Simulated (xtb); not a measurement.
C2H4I (SMILES C[CH]I), doublet, geometry from GFN2-xTB; GFN2-xTB with ALPB(water) in xtb 6.7.1.

A correct input:

xtb was given this input:
```
$ xtb mol.xyz --gfn 2 --chrg 0 --uhf 1 --alpb water --json

# file mol.xyz
7

C     -2.39436090     0.28055530     0.61829403
C     -1.04485938     0.87230868     0.61252828
I      0.56267562    -0.17454912    -0.18614563
H     -3.01766262     0.80257773     1.34477534
H     -2.88803816     0.37081655    -0.35820688
H     -2.36273521    -0.77884958     0.86895176
H     -0.91805049     1.93937464     0.62526422
```

It converges to -10.05441 Eh.

Edit:
```diff
-C     -2.39436090     0.28055530     0.61829403
+Cc    -2.39436090    0.28055530    0.61829403
```

Problem. Predict the outcome of the edited job.

Solution. The element symbol of atom 1 was typed as Cc. The program stops before any SCF cycle: `-1- Error: Cannot map symbol to atomic number`.

Edit:
```diff
 # file mol.xyz
-7
+8
```

Problem. What happens when this is run?

Solution. The first line of the XYZ file counts one atom too many. The program stops before any SCF cycle: `-1- Error: Atom number missmatch in xyz file`.

Edit:
```diff
-C     -2.39436090     0.28055530     0.61829403
-C     -1.04485938     0.87230868     0.61252828
-I      0.56267562    -0.17454912    -0.18614563
-H     -3.01766262     0.80257773     1.34477534
-H     -2.88803816     0.37081655    -0.35820688
-H     -2.36273521    -0.77884958     0.86895176
-H     -0.91805049     1.93937464     0.62526422
+C    -4.52468634    0.53017268    1.16840638
+C    -1.97449807    1.64842450    1.15751069
+I     1.06330282   -0.32985003   -0.35176426
+H    -5.70255589    1.51665210    2.54125709
+H    -5.45760116    0.70074172   -0.67691290
+H    -4.46492245   -1.47181240    1.64208084
+H    -1.73486399    3.66488692    1.18157813
```

Problem. What does the program do after this edit?

Solution. Coordinates in bohr were typed where the program reads ångström. The run ends without an error, but with the wrong result: -9.28562 Eh against -10.05441 Eh for the correct input (482.4 kcal/mol). Signs: gap 0.13 eV in place of 3.25 eV; gradient norm 0.122 Eh/bohr in place of 0.006 Eh/bohr.

Edit:
```diff
-$ xtb mol.xyz --gfn 2 --chrg 0 --uhf 1 --alpb water --json
+$ xtb mol.xyz --gfn 2 --chrg 0 --uhf 1 --alpb heexane --json
```

Problem. What happens when this is run?

Solution. The solvent name is misspelt. The program stops before any SCF cycle: `-1- solv_model_loadInternalParam: solvent: 'heexane' is not parametrized`.
